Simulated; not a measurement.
Z-matrix (Å, degrees):
```
C
C 1 1.493
H 1 1.094 2 111.2
H 1 1.096 2 111.7 3 119.2
H 1 1.092 2 111.5 3 -120.1
C 2 1.327 1 124.3 3 127.4
H 2 1.085 1 118.0 3 -52.3
Si 6 1.800 2 160.1 1 163.1
N 6 1.416 2 135.6 1 0.3
H 8 1.479 6 125.5 2 97.8
H 8 1.481 6 119.5 2 -61.2
H 9 1.009 6 123.5 2 39.2
```

Total charge 0; spin multiplicity 1.

(1) List the PBE0/def2-TZVPP orbital energies in eV. (Best estimate.)

Results:

(1) Computed: Occupied: -1803.03, -391.35, -278.74, -277.83, -277.74, -145.34, -100.03, -99.99, -99.96, -25.50, -21.34, -18.44, -16.58, -14.32, -13.08, -11.72, -11.47, -10.91, -10.47, -9.68, -9.18, -7.92, -5.92. Lowest empty: -0.43, 0.63, 1.08, 1.43, 1.89, 2.59, 2.96, 3.40.
